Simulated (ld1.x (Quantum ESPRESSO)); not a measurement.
Scattering properties, TM potential for mercury

```json
{"Element": "mercury (Hg)", "Generator": "ld1.x (Quantum ESPRESSO) 7.5", "Type": "norm-conserving Troullier–Martins (Kleinman–Bylander form)", "Functional": "LDA (PZ)", "Relativity": "scalar-relativistic", "Frozen core": "[Kr] 4d10 4f14 5s2", "Valence charge": "18", "Reference configuration": "5p6 5d10 6s2 6p0", "Partial waves": "6s (bound): rc 1.85 bohr; 5p (bound): rc 1.60 bohr; 5d (bound): rc 1.65 bohr", "Local potential": "the d channel", "Core correction": "none"}
```

The phase is arctan(r·u′/u) with u = r·R(r), unwrapped; energies in Ry, scanned from -7 to 5 Ry. A pole is an energy at which the radial function vanishes at the test radius. The pseudo phase is shifted by a multiple of π to meet the all-electron one at the reference energy, and phase errors are pseudo minus all-electron; the curves can meet again beyond the range given. Levels narrower than the energy grid can be missing from the lists of poles.

For each channel, where are the poles, and over which energies does the pseudopotential scatter like the atom?

```
channel  radius (bohr)  reference energy (Ry)  poles, all-electron  poles, pseudo  unbroken range about the reference energy with phases within 0.05 rad  phase error 1 Ry above the reference energy (rad)
      s           2.01                  -0.52                 4.95    -5.24, 4.00                                                            -5.0 to 4.1                                             -0.011
      p           2.01                  -4.91                -4.66          -4.66                                                              below 1.1                                             +0.001
      d           2.01                  -0.74                 0.31           0.31                                                              below 4.4                                             -0.001
```

Note: ghost state, extra bound levels that the all-electron valence spectrum of the same l lacks: s at -71.8 eV. A true bound ghost makes a file unfit for plane-wave use.

Phases in the p channel:

```json
{"E (Ry)": "-7.00", "all-electron": "1.335", "pseudo": "1.335"}
{"E (Ry)": "-6.48", "all-electron": "1.308", "pseudo": "1.308"}
{"E (Ry)": "-5.96", "all-electron": "1.256", "pseudo": "1.256"}
{"E (Ry)": "-5.44", "all-electron": "1.069", "pseudo": "1.069"}
{"E (Ry)": "-4.92", "all-electron": "-1.297", "pseudo": "-1.297"}
{"E (Ry)": "-4.40", "all-electron": "-1.657", "pseudo": "-1.656"}
{"E (Ry)": "-3.88", "all-electron": "-1.730", "pseudo": "-1.729"}
{"E (Ry)": "-3.36", "all-electron": "-1.770", "pseudo": "-1.768"}
{"E (Ry)": "-2.84", "all-electron": "-1.802", "pseudo": "-1.800"}
{"E (Ry)": "-2.32", "all-electron": "-1.833", "pseudo": "-1.831"}
{"E (Ry)": "-1.80", "all-electron": "-1.868", "pseudo": "-1.865"}
{"E (Ry)": "-1.28", "all-electron": "-1.909", "pseudo": "-1.905"}
{"E (Ry)": "-0.76", "all-electron": "-1.963", "pseudo": "-1.957"}
{"E (Ry)": "-0.24", "all-electron": "-2.038", "pseudo": "-2.028"}
{"E (Ry)": "0.28", "all-electron": "-2.150", "pseudo": "-2.132"}
{"E (Ry)": "0.80", "all-electron": "-2.333", "pseudo": "-2.299"}
{"E (Ry)": "1.32", "all-electron": "-2.660", "pseudo": "-2.591"}
{"E (Ry)": "1.84", "all-electron": "-3.197", "pseudo": "-3.083"}
{"E (Ry)": "2.36", "all-electron": "-3.756", "pseudo": "-3.653"}
{"E (Ry)": "2.88", "all-electron": "-4.109", "pseudo": "-4.043"}
{"E (Ry)": "3.40", "all-electron": "-4.306", "pseudo": "-4.264"}
{"E (Ry)": "3.92", "all-electron": "-4.425", "pseudo": "-4.396"}
{"E (Ry)": "4.44", "all-electron": "-4.503", "pseudo": "-4.481"}
{"E (Ry)": "4.96", "all-electron": "-4.558", "pseudo": "-4.540"}
```

Cost: the calculation behind this took 3.5 s of wall time on one thread (processor not recorded).
